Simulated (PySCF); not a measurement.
`C[N](C)[Ge][N](C)C`, C4H12GeN2

Geometry:
```
atom   x (Å)   y (Å)   z (Å)
 Ge1   0.029  -0.107  -1.503
  N2   1.444   0.097  -0.337
  C3   1.579  -0.292   1.044
  C4   2.676   0.633  -0.869
  H5   2.449  -0.947   1.171
  H6   0.691  -0.838   1.351
  H7   1.716   0.574   1.706
  H8   2.549   0.835  -1.934
  H9   2.949   1.570  -0.370
 H10   3.506  -0.072  -0.741
 N11  -1.426  -0.158  -0.370
 C12  -2.640  -0.760  -0.870
 C13  -1.618   0.435   0.929
 H14  -2.954  -1.600  -0.238
 H15  -2.466  -1.137  -1.880
 H16  -3.463  -0.035  -0.901
 H17  -0.734   1.006   1.199
 H18  -2.478   1.116   0.913
 H19  -1.807  -0.321   1.702
```

The calculation used GIAO HSE06/def2-SVP magnetisability, rotational g tensor and spin-rotation constants, non-relativistic, gas phase (PySCF). Geometry: GFN2-xTB.

The calculation is non-relativistic, which matters for the atoms heavier than Zn.

Q: Give the nuclear spin-rotation constants along the inertial axes (H = +C I·J) beside the isotropic shieldings.

A: Rotational constants 2.9652, 1.2976, 0.9748 GHz. A star marks the isotopologue with that one atom substituted, in its own axes.
| atom | isotope | Caa (kHz) | Cbb (kHz) | Ccc (kHz) | mean (kHz) | σ (ppm) |
| --- | --- | --- | --- | --- | --- | --- |
| N2 | 14N | 0.295 | 0.134 | 0.044 | 0.158 | 137.4 |
| H5 | 1H | -0.077 | -0.142 | -0.040 | -0.086 | 29.3 |
| H6 | 1H | 0.055 | -0.117 | -0.080 | -0.047 | 28.0 |
| H7 | 1H | -0.271 | -0.056 | -0.030 | -0.119 | 28.8 |
| H8 | 1H | -0.276 | 0.046 | -0.099 | -0.110 | 28.3 |
| H9 | 1H | -0.259 | -0.080 | -0.023 | -0.121 | 29.2 |
| H10 | 1H | -0.119 | -0.134 | -0.032 | -0.095 | 29.4 |
| N11 | 14N | 0.292 | 0.134 | 0.044 | 0.157 | 138.3 |
| H14 | 1H | -0.254 | -0.077 | -0.027 | -0.120 | 29.2 |
| H15 | 1H | -0.276 | 0.043 | -0.096 | -0.110 | 28.3 |
| H16 | 1H | -0.125 | -0.134 | -0.029 | -0.096 | 29.4 |
| H17 | 1H | 0.058 | -0.116 | -0.082 | -0.046 | 28.0 |
| H18 | 1H | -0.085 | -0.142 | -0.036 | -0.088 | 29.3 |
| H19 | 1H | -0.267 | -0.056 | -0.032 | -0.118 | 28.8 |
| Ge1 | 73Ge* | -1.254 | -0.372 | -0.271 | -0.632 | 1212.9 |
| C3 | 13C* | 0.556 | 0.177 | 0.162 | 0.298 | 152.6 |

For the geometry as given, no vibrational averaging.

Timing: the PySCF run behind this (19 atoms in its input) took 50 s of wall time on one thread of Arm Neoverse V2, with a peak memory of 1 GiB. The host was shared, so the time is rough.
